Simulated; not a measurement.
Cost and result for the atomization energy of C2H2F2Si, SMILES `C#C[SiH](F)F` (7 atoms, 6 bonds).

```csv
atom,x (Å),y (Å),z (Å)
C1,0.8754,1.3028,1.1926
C2,0.3484,0.5115,0.4522
Si3,-0.4839,-0.7012,-0.5982
F4,-1.2202,0.0532,-1.7776
F5,0.5985,-1.6567,-1.2445
H6,1.3458,2.0058,1.8424
H7,-1.4639,-1.5155,0.1332
```

Total charge 0; spin multiplicity 1. The structure was optimised at the PBE0-D4/def2-TZVP level. Program: an electronic-structure code. All runs use 2 threads of a server CPU on a shared host. Times are those of one run each, without the atoms' runs, and a repeat can differ threefold. Electronic energies, without spin–orbit coupling; frozen cores. CCSD(T)/CBS adds CCSD(T) − MP2 in def2-TZVPP to the MP2 limit, and its time is that of the two runs behind it. T1 = 0.013. HSE06 is the plane-wave form, built on full-range PBE exchange.

CCSD(T)/CBS is a level of theory with its own doubt, some kJ/mol a heavy atom from the limit and from the frozen cores, so smaller differences don't rank the functionals.

```tsv
level	functions	wall time
CCSD(T)/def2-SVP	84	1.9 s
BLYP-D4/def2-TZVPP	194	2.2 s
PBE-D4/def2-TZVPP (with forces)	194	2.5 s
PBE0-D4/def2-TZVPP	194	2.7 s
BHLYP-D4/def2-TZVPP	194	3 s
HSE06-D4/def2-TZVPP	194	3.2 s
CAM-B3LYP-D4/def2-TZVPP	194	3.4 s
r2SCAN-D4/def2-TZVPP (with forces)	194	4.7 s
B2PLYP/def2-TZVPP	194	5.5 s
ωB97M-V/def2-TZVPP (with forces)	194	11 s
MP2/def2-QZVPP	358	16 s
CCSD(T)/def2-TZVPP	194	29 s
CCSD(T)/CBS(def2)	–	45 s
```

Question: What atomization energy does each give, and how far from CCSD(T)/CBS? (Best estimate.)

Answer: the program gave:
```json
{"level": "CCSD(T)/def2-SVP", "atomization (kcal/mol)": "693.1", "difference from CCSD(T)/CBS": "-53.1", "per bond": "-8.9"}
{"level": "BLYP-D4/def2-TZVPP", "atomization (kcal/mol)": "743.1", "difference from CCSD(T)/CBS": "-3.1", "per bond": "-0.5"}
{"level": "PBE-D4/def2-TZVPP (with forces)", "atomization (kcal/mol)": "757.8", "difference from CCSD(T)/CBS": "11.6", "per bond": "1.9"}
{"level": "PBE0-D4/def2-TZVPP", "atomization (kcal/mol)": "738.4", "difference from CCSD(T)/CBS": "-7.8", "per bond": "-1.3"}
{"level": "BHLYP-D4/def2-TZVPP", "atomization (kcal/mol)": "712.5", "difference from CCSD(T)/CBS": "-33.7", "per bond": "-5.6"}
{"level": "HSE06-D4/def2-TZVPP", "atomization (kcal/mol)": "739.0", "difference from CCSD(T)/CBS": "-7.2", "per bond": "-1.2"}
{"level": "CAM-B3LYP-D4/def2-TZVPP", "atomization (kcal/mol)": "744.4", "difference from CCSD(T)/CBS": "-1.8", "per bond": "-0.3"}
{"level": "r2SCAN-D4/def2-TZVPP (with forces)", "atomization (kcal/mol)": "743.9", "difference from CCSD(T)/CBS": "-2.3", "per bond": "-0.4"}
{"level": "B2PLYP/def2-TZVPP", "atomization (kcal/mol)": "738.5", "difference from CCSD(T)/CBS": "-7.7", "per bond": "-1.3"}
{"level": "ωB97M-V/def2-TZVPP (with forces)", "atomization (kcal/mol)": "743.8", "difference from CCSD(T)/CBS": "-2.4", "per bond": "-0.4"}
{"level": "MP2/def2-QZVPP", "atomization (kcal/mol)": "766.9", "difference from CCSD(T)/CBS": "20.7", "per bond": "3.5"}
{"level": "CCSD(T)/def2-TZVPP", "atomization (kcal/mol)": "724.3", "difference from CCSD(T)/CBS": "-21.9", "per bond": "-3.6"}
{"level": "CCSD(T)/CBS(def2)", "atomization (kcal/mol)": "746.2", "difference from CCSD(T)/CBS": "0.0", "per bond": "0.0"}
```

At CCSD(T), def2-SVP lies −53.1 kcal/mol from the extrapolated value and def2-TZVPP −21.9 kcal/mol: correlation converges slowly with the basis, and small sets miss more of it in the bonded molecule than in its fragments. Leaving LDA and LC-ωPBE aside and taking each functional with its dispersion term where it has one, the values spread over 45.3 kcal/mol, from BHLYP-D4 to PBE-D4. LDA lies +94.5 kcal/mol from PBE without D4, its usual overbinding. In def2-TZVPP, CCSD(T) changes the Hartree–Fock value by +174.1 kcal/mol (the triples alone add +13.5 kcal/mol) and MP2 changes it by +203.4 kcal/mol; breaking electron pairs costs correlation energy, which Hartree–Fock lacks.
